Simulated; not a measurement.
All-electron atom: Rn16+ in [Xe] 4f14 5d2 (the NIST ground configuration).

Method: scalar-relativistic Kohn-Sham, LB94 model potential, spin-polarised, spherical densities, finite nucleus; open shells are filled with parallel spins first (spin-orbit coupling, left out, can overturn this in heavy ions); Fermi nuclear charge, rms radius 5.6915 fm; computed with a radial shooting solver on a logarithmic mesh with Libxc functionals.

Energy parts (eV):
| part | energy |
|---|---|
| kinetic | 733633.85 |
| electron-nucleus | -1580752.18 |
| Hartree | 219712.76 |
(The LB94 potential has no energy functional, so no total or exchange-correlation energy is given.)

Orbitals (lengths in bohr, moments of r in powers of bohr; r(max) is where P^2 peaks):
orbital  occ.  eigenvalue (eV)    r(max)
1s up       1        -99202.78  0.009120
1s down     1        -99202.80  0.009120
2s up       1        -18364.58   0.05337
2s down     1        -18364.45   0.05337
2p up       3        -15636.54   0.04485
2p down     3        -15636.45   0.04485
3s up       1        -4763.180    0.1506
3s down     1        -4763.032    0.1506
3p up       3        -3991.315    0.1518
3p down     3        -3991.160    0.1518
3d up       5        -3249.892    0.1237
3d down     5        -3249.612    0.1237
4s up       1        -1384.996    0.3372
4s down     1        -1384.614    0.3372
4p up       3        -1132.523    0.3573
4p down     3        -1132.247    0.3574
4d up       5        -854.1388    0.3616
4d down     5        -853.9595    0.3617
4f up       7        -550.4550    0.3185
4f down     7        -550.3779    0.3186
5s up       1        -516.3405    0.7047
5s down     1        -516.5868    0.7041
5p up       3        -435.8023    0.7750
5p down     3        -435.7232    0.7738
5d up       2        -342.6507    0.8680
5d down     0        -342.2168    0.8659

The highest occupied level is 5d up at -342.65 eV. For comparison, the ionisation energy in NIST's Atomic Spectra Database is 342 eV (theoretical). In exact Kohn-Sham theory the highest level is minus the ionisation energy, but local and semilocal functionals leave it too shallow, through self-interaction and a potential that decays too fast; potentials with the right tail come closer. The electron density at the nucleus is 4.098e+06 e/bohr^3 (large components only). Summed over all electrons, <r^2> = 13.80 bohr^2, which gives a Langevin (diamagnetic) susceptibility term of -10.9 x 10^-6 cm^3/mol.

Cost: the run behind this took 0.46 s on one thread (processor not recorded).
